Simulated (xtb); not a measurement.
C₇H₈CuN (SMILES C[N+]#[C-]->[Cu+].c1cc[cH-]c1), singlet, geometry from GFN2-xTB (such geometries of metal compounds can be far from the true shape). Base run: GFN2-xTB run with xtb.

Geometry (Å):
```xyz
17

Cu    -0.0459    -0.0216    -0.0803
C     -1.9848    -0.6062    -0.8390
C     -1.0267    -1.5641    -1.2326
C     -0.0716    -0.9170    -2.0451
C     -0.4398     0.4408    -2.1534
C     -1.6221     0.6326    -1.4080
H     -2.8784    -0.8030    -0.2701
H     -1.0626    -2.6193    -1.0176
H      0.7473    -1.3928    -2.5589
H      0.0499     1.1816    -2.7637
H     -2.1910     1.5458    -1.3491
C      2.2919     0.9063     3.4499
N      1.5446     0.6083     2.3164
C      0.9183     0.3585     1.3672
H      2.2147     1.9732     3.6666
H      3.3372     0.6452     3.2757
H      1.9107     0.3345     4.2978
```
Charge 0, spin multiplicity 1.
All else is at xtb's defaults.
Base energy -25.78533 Eh.

Each row names what was changed in the base input (with any setting that the change needs).

| change | ΔE vs base (kcal/mol) | HOMO-LUMO gap (eV) | dipole (D) | G_solv (kcal/mol) | SCF cycles |
|---|---|---|---|---|---|
| base | 0.000 | 2.21 | 6.75 | - | 14 |
| acc = 0.0001 | 0.000 | 2.21 | 6.75 | - | 23 |
| alpb = ether | -12.05 | 2.58 | 8.42 | -13.50 | 15 |
| alpb = benzene | -11.35 | 2.52 | 8.10 | -12.27 | 14 |
| acc = 1000 | 0.068 | 2.16 | 6.70 | - | 7 |

ALPB and GBSA are two models with their own fitted parameters for each solvent, which aren't always the measured dielectric constant.
